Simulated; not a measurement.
Ionisation of neutral uranium, [Rn] 5f3 6d1 7s2, to [Rn] 5f3 7s2 as the strength of local exchange is varied. Method: scalar-relativistic Kohn-Sham, Slater X-alpha exchange (alpha = 2/3 is LDA exchange), no correlation, spin-polarised, spherical densities, finite nucleus; open shells are filled with parallel spins first (spin-orbit coupling, left out, can overturn this in heavy ions); Fermi nuclear charge, rms radius 5.8571 fm; computed with a radial shooting solver on a logarithmic mesh with Libxc functionals.

alpha  E(U) (hartree)  exchange (hartree)  IE (eV)  -e of the level emptied (eV)  <r> of it (bohr)
0.555     -27862.2752           -371.9808    4.115                    1.330 (6d)             3.477
0.667     -27938.0438           -448.2976    4.965                    2.024 (6d)             3.258
0.681     -27947.5298           -457.8663    5.077                    2.118 (6d)             3.234
0.799     -28027.6141           -538.7738    6.068                    2.968 (6d)             3.054
0.986     -28155.0061           -667.9304    7.799                    4.506 (6d)             2.828

NIST Atomic Spectra Database: 6.194 eV (measured). The Delta-SCF value meets it near alpha = 0.81. Open shells are spherical and high-spin; term and fine-structure splittings are not resolved. Spin-orbit splitting is averaged out at the scalar-relativistic level.

Time and hardware: 10 timed runs behind this took 0.4 to 0.45 s of wall time each (median 0.43 s), on one thread (processor not recorded).
